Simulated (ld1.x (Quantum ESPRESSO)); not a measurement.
# Pseudopotential generation for Ce (Z = 58): TM, BP86, scalar-relativistic.

The input file (ld1.x (Quantum ESPRESSO) 7.5):

```
&input
   title='Ce', zed=58., rel=1, dft='BP', iswitch=3,
   config='[Xe] 4f0.5 5d1.5 6s2 6p0',
   nld=4, rlderiv=3.00, eminld=-5.0, emaxld=5.0, deld=0.02
 /
 &inputp
   pseudotype=2, tm=.true., lloc=3,
   nlcc=.true., new_core_ps=.true., rcore=0.85,
   file_pseudopw='Ce.UPF', file_wfcaegen='ae.wfc', file_wfcncgen='nc.wfc', file_beta='beta', file_chi='chi'
 /
4
5S  1  0   2.00   0.00  2.10  2.10  0.0
5P  2  1   6.00   0.00  2.45  2.45  0.0
5D  3  2   1.50   0.00  2.75  2.75  0.0
4F  4  3   0.50   0.00  1.60  1.60  0.0
 &test
   configts(1)='4f0.5 5s2 5p6 5d1.5 6s2 6p0'
 /
```

Command:

```bash
ld1.x < Ce.in > Ce.out
```

The program printed (shortened: banner, matrices, multipoles, cross overlaps and the repeated all-electron block are left out):

```
[... start of the log left out ...]

      Wfc   5S  rcut= 2.095  Using Troullier-Martins method

      Wfc   5P  rcut= 2.434  Using Troullier-Martins method

      Wfc   5D  rcut= 2.758  Using Troullier-Martins method

       Warning: n=2, l=0 expected 1 nodes, found 2
       Setting wfc to zero for this iteration
       (This warning will only be printed once per wavefunction)

     ------------------- End of pseudopotential generation -------------------

     Computing logarithmic derivative in   2.99165

       Warning: n=3, l=2 expected 0 nodes, found 1
       Setting wfc to zero for this iteration
       (This warning will only be printed once per wavefunction)

       Warning: n=1, l=0 expected 0 nodes, found 1
       Setting wfc to zero for this iteration
       (This warning will only be printed once per wavefunction)

       Warning: n=2, l=1 expected 0 nodes, found 1
       Setting wfc to zero for this iteration
       (This warning will only be printed once per wavefunction)

     [... 2 repeated lines left out ...]
       (This warning will only be printed once per wavefunction)

 %%%%%%%%%%%%%%%%%%%%%%%%%%%%%%%%%%%%%%%%%%%%%%%%%%%%%%%%%%%%%%%%%%%%%%%%%%%%%%
     Error in routine run_pseudo (1):
     Errors in PS-KS equation
 %%%%%%%%%%%%%%%%%%%%%%%%%%%%%%%%%%%%%%%%%%%%%%%%%%%%%%%%%%%%%%%%%%%%%%%%%%%%%%

     stopping ...
```

The run stopped because the pseudo-atom solver did not find the valence states with the expected number of nodes, which is the usual sign of a ghost state.

The run took about 1.5 s on one core of a shared server CPU.
